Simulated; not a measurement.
(1) Predict a relaxed structure of SnEtMe3 (C5H14Sn), charge 0, singlet, at r2SCAN-D4/def2-SVP.

Answers

(1) 
Cartesian coordinates in Å:
```
C -0.327 0.117 -1.718
C 1.064 0.236 -2.338
C 0.768 -1.861 1.008
C -2.299 -0.104 1.235
C 0.777 1.653 1.269
Sn -0.282 -0.050 0.451
H -0.948 0.993 -1.973
H -0.860 -0.766 -2.111
H 1.023 0.320 -3.438
H 1.601 1.126 -1.967
H 1.692 -0.640 -2.106
H 0.815 -1.955 2.103
H 1.796 -1.844 0.616
H 0.253 -2.746 0.603
H -2.284 -0.201 2.331
H -2.850 -0.960 0.817
H -2.837 0.819 0.973
H 0.756 1.625 2.369
H 0.313 2.594 0.935
H 1.828 1.645 0.941
```
 This is one stationary point.

In the def2 sets Sn takes a core potential; there is no spin–orbit coupling.

Cost: the r2SCAN-D4/def2-SVP relaxation behind this (20 atoms in its input) took 13 s of wall time on 4 threads of Arm Neoverse V2. The host was shared with other jobs. The program was a development build.
